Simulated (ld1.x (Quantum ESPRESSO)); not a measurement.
# Logarithmic derivatives: Mn (Z = 25), TM

Mn, norm-conserving Troullier–Martins (Kleinman–Bylander form), made with ld1.x (Quantum ESPRESSO) 7.5 (BLYP, fully relativistic). Core [Ne], reference 3s2 3p6 3d5 4s1 4p0 (charge +1). Waves: 3s (bound): rc 1.15 bohr; 3p (bound): rc 1.00 bohr; 4f channel at 0.5 Ry: rc 1.15 bohr; 3d (bound): rc 1.30 bohr. Local part: the d channel. Core correction: Bessel-smoothed model core inside 0.60 bohr.

Open shells are filled in proportion to 2j + 1 (rel_dist='average').

Occupied shells without a wave of their own: 4s. They enter only through the test configuration that unscreens the potential, and ld1.x also counts them in the model core charge.

The phase is arctan(r·u′/u) with u = r·R(r), unwrapped; energies in Ry, scanned from -9 to 5 Ry. A pole is an energy at which the radial function vanishes at the test radius. The pseudo phase is shifted by a multiple of π to meet the all-electron one at the reference energy, and phase errors are pseudo minus all-electron; the curves can meet again beyond the range given. Levels narrower than the energy grid can be missing from the lists of poles.

Task: For each channel, where are the poles, and over which energies does the pseudopotential scatter like the atom?

Result:

| channel | radius (bohr) | reference energy (Ry) | poles, all-electron | poles, pseudo | unbroken range about the reference energy with phases within 0.05 rad | phase error 1 Ry above the reference energy (rad) |
| --- | --- | --- | --- | --- | --- | --- |
| s | 1.40 | -6.90 | -5.62 | -5.62, 3.90 | below -0.2 | +0.000 |
| p1/2 | 1.40 | -4.67 | -3.14 | -3.12 | below 3.9 | +0.002 |
| p3/2 | 1.40 | -4.57 | -3.00 | -2.98 | below 4.0 | +0.002 |
| d3/2 | 1.40 | -1.10 | 0.84 | 0.94 | below 4.0 | +0.009 |
| d5/2 | 1.40 | -1.09 | 0.86 | 0.94 | below 4.1 | +0.004 |
| f5/2 | 1.40 | 0.50 | none | none | the whole range | +0.000 |
| f7/2 | 1.40 | 0.50 | none | none | the whole range | -0.000 |

The potential misses its own reference levels by up to 0.3 eV. ld1.x takes every shell without a wave as core, so the model core holds the 4s electrons as well and exchange and correlation see them twice. This cancels in the reference configuration, but the file is broken for other ones, and its errors say nothing about a proper core correction.

Phases in the f5/2 channel:

```json
{"E (Ry)": "-9.00", "all-electron": "1.366", "pseudo": "1.366"}
{"E (Ry)": "-8.76", "all-electron": "1.364", "pseudo": "1.364"}
{"E (Ry)": "-8.52", "all-electron": "1.362", "pseudo": "1.362"}
{"E (Ry)": "-8.28", "all-electron": "1.360", "pseudo": "1.359"}
{"E (Ry)": "-8.04", "all-electron": "1.357", "pseudo": "1.357"}
{"E (Ry)": "-7.80", "all-electron": "1.355", "pseudo": "1.355"}
{"E (Ry)": "-7.56", "all-electron": "1.353", "pseudo": "1.353"}
{"E (Ry)": "-7.32", "all-electron": "1.351", "pseudo": "1.350"}
{"E (Ry)": "-7.08", "all-electron": "1.348", "pseudo": "1.348"}
{"E (Ry)": "-6.84", "all-electron": "1.345", "pseudo": "1.345"}
{"E (Ry)": "-6.60", "all-electron": "1.343", "pseudo": "1.343"}
{"E (Ry)": "-6.36", "all-electron": "1.340", "pseudo": "1.340"}
{"E (Ry)": "-6.12", "all-electron": "1.337", "pseudo": "1.337"}
{"E (Ry)": "-5.88", "all-electron": "1.335", "pseudo": "1.334"}
{"E (Ry)": "-5.64", "all-electron": "1.331", "pseudo": "1.331"}
{"E (Ry)": "-5.40", "all-electron": "1.328", "pseudo": "1.328"}
{"E (Ry)": "-5.16", "all-electron": "1.325", "pseudo": "1.325"}
{"E (Ry)": "-4.92", "all-electron": "1.322", "pseudo": "1.322"}
{"E (Ry)": "-4.68", "all-electron": "1.318", "pseudo": "1.318"}
{"E (Ry)": "-4.44", "all-electron": "1.315", "pseudo": "1.315"}
{"E (Ry)": "-4.20", "all-electron": "1.311", "pseudo": "1.311"}
{"E (Ry)": "-3.96", "all-electron": "1.307", "pseudo": "1.307"}
{"E (Ry)": "-3.72", "all-electron": "1.303", "pseudo": "1.303"}
{"E (Ry)": "-3.48", "all-electron": "1.298", "pseudo": "1.298"}
{"E (Ry)": "-3.24", "all-electron": "1.294", "pseudo": "1.294"}
{"E (Ry)": "-3.00", "all-electron": "1.289", "pseudo": "1.289"}
{"E (Ry)": "-2.76", "all-electron": "1.284", "pseudo": "1.284"}
{"E (Ry)": "-2.52", "all-electron": "1.279", "pseudo": "1.279"}
{"E (Ry)": "-2.28", "all-electron": "1.274", "pseudo": "1.274"}
{"E (Ry)": "-2.04", "all-electron": "1.268", "pseudo": "1.268"}
{"E (Ry)": "-1.80", "all-electron": "1.262", "pseudo": "1.262"}
{"E (Ry)": "-1.56", "all-electron": "1.255", "pseudo": "1.255"}
{"E (Ry)": "-1.32", "all-electron": "1.249", "pseudo": "1.249"}
{"E (Ry)": "-1.08", "all-electron": "1.242", "pseudo": "1.242"}
{"E (Ry)": "-0.84", "all-electron": "1.234", "pseudo": "1.234"}
{"E (Ry)": "-0.60", "all-electron": "1.226", "pseudo": "1.226"}
{"E (Ry)": "-0.36", "all-electron": "1.217", "pseudo": "1.217"}
{"E (Ry)": "-0.12", "all-electron": "1.208", "pseudo": "1.208"}
{"E (Ry)": "0.12", "all-electron": "1.198", "pseudo": "1.198"}
{"E (Ry)": "0.36", "all-electron": "1.187", "pseudo": "1.187"}
{"E (Ry)": "0.60", "all-electron": "1.176", "pseudo": "1.176"}
{"E (Ry)": "0.84", "all-electron": "1.163", "pseudo": "1.164"}
{"E (Ry)": "1.08", "all-electron": "1.150", "pseudo": "1.150"}
{"E (Ry)": "1.32", "all-electron": "1.135", "pseudo": "1.135"}
{"E (Ry)": "1.56", "all-electron": "1.120", "pseudo": "1.120"}
{"E (Ry)": "1.80", "all-electron": "1.102", "pseudo": "1.102"}
{"E (Ry)": "2.04", "all-electron": "1.083", "pseudo": "1.083"}
{"E (Ry)": "2.28", "all-electron": "1.062", "pseudo": "1.062"}
{"E (Ry)": "2.52", "all-electron": "1.038", "pseudo": "1.038"}
{"E (Ry)": "2.76", "all-electron": "1.012", "pseudo": "1.012"}
{"E (Ry)": "3.00", "all-electron": "0.982", "pseudo": "0.982"}
{"E (Ry)": "3.24", "all-electron": "0.949", "pseudo": "0.948"}
{"E (Ry)": "3.48", "all-electron": "0.911", "pseudo": "0.910"}
{"E (Ry)": "3.72", "all-electron": "0.868", "pseudo": "0.867"}
{"E (Ry)": "3.96", "all-electron": "0.818", "pseudo": "0.816"}
{"E (Ry)": "4.20", "all-electron": "0.761", "pseudo": "0.758"}
{"E (Ry)": "4.44", "all-electron": "0.694", "pseudo": "0.690"}
{"E (Ry)": "4.68", "all-electron": "0.616", "pseudo": "0.610"}
{"E (Ry)": "4.92", "all-electron": "0.525", "pseudo": "0.517"}
```

Time and hardware: the calculation behind this took 1.5 s on one thread (processor not recorded).
